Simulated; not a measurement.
`N[CH](F)[InH2]` + `COC(=N)O` → `N=C(O)[O][InH2]` + `CC(N)F`  (formal exchange of groups at the In–C bond)

Gas-phase electronic energies from the program, PBE0-D4/def2-TZVP geometries. CCSD(T)/CBS adds triple-zeta CCSD(T) − MP2 to the extrapolated MP2 energy (def2 sets, frozen cores). Functionals use def2-TZVPP. def2 core potentials past Kr. For In outer-core shells are correlated without core-valence functions, which leaves a few kJ/mol of doubt a bond. Each species was taken in one conformer, which may not be the lowest.

CCSD(T)/CBS gives -166.4 kJ/mol.

Problem. Another level gave -146.2 kJ/mol. Which?
A. SCS-MP2/def2-TZVPP
B. BLYP/def2-TZVPP
C. PBE0-D4/def2-TZVPP
D. r2SCAN-D4/def2-TZVPP

Solution. B. BLYP -146.2, SCS-MP2/def2-TZVPP -163.4, PBE0-D4 -153.1, r2SCAN-D4 -158.5 kJ/mol.

Largest T1 diagnostic among the species: 0.016.

From r2SCAN to r2SCAN0 (25 % exact exchange), in def2-TZVPP and without D4, ΔE moves by −3.1 kJ/mol. In def2-TZVPP, CCSD(T) changes the Hartree–Fock value by +11.3 kJ/mol (the triples alone add +1.4 kJ/mol) and MP2 changes it by +6.5 kJ/mol.

CCSD(T)/CBS has its own doubt, a few kJ/mol and more with outer-core shells, so smaller differences from it don't rank the levels.

Wall-clock times of runs on species here (9 to 10 atoms): PBE0-D4/def2-TZVPP single point (4 runs), 1.5 to 3.7 s each on 2 to 4 threads; PBE0-D4/def2-TZVP vibrational analysis (4 runs), 70 s to 1.9 min each on 2 to 4 threads, plus one NVIDIA H100 GPU for one of the runs. They ran on various AMD EPYC and Arm Neoverse processors. The hosts and some GPUs were shared, and the program was a development build.
